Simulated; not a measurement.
Values are calculated unless marked as measured or tabulated.
Species: Ho. Configuration: [Xe] 4f11 6s1.5 7s0.5 (fractional occupations, a model configuration). Code: a radial shooting solver on a logarithmic mesh with Libxc functionals. Model: Dirac Kohn-Sham, exchange-only LDA, spin-unpolarised, spherical densities, finite nucleus; open shells fill j = l - 1/2 first; Fermi nuclear charge, rms radius 5.2022 fm.

Spin-orbit splittings of the eigenvalues, e(l+1/2) - e(l-1/2), with zeta = 2 splitting/(2l+1) and mean radii in bohr:

| shell | occ. | splitting (eV) | zeta (eV) | <r> j=l-1/2 | <r> j=l+1/2 |
|---|---|---|---|---|---|
| 2p | 6 | 855.9 | 570.6 | 0.07293 | 0.08009 |
| 3p | 6 | 178.7 | 119.1 | 0.2193 | 0.2328 |
| 3d | 10 | 39.08 | 15.63 | 0.2055 | 0.2097 |
| 4p | 6 | 40.26 | 26.84 | 0.5287 | 0.5601 |
| 4d | 10 | 7.304 | 2.921 | 0.5905 | 0.6017 |
| 4f | 11 | 0.9741 | 0.2783 | 0.8477 | 0.8717 |
| 5p | 6 | 5.040 | 3.360 | 1.448 | 1.562 |

Run time: the run behind this took 0.37 s of wall time on one thread (processor not recorded).
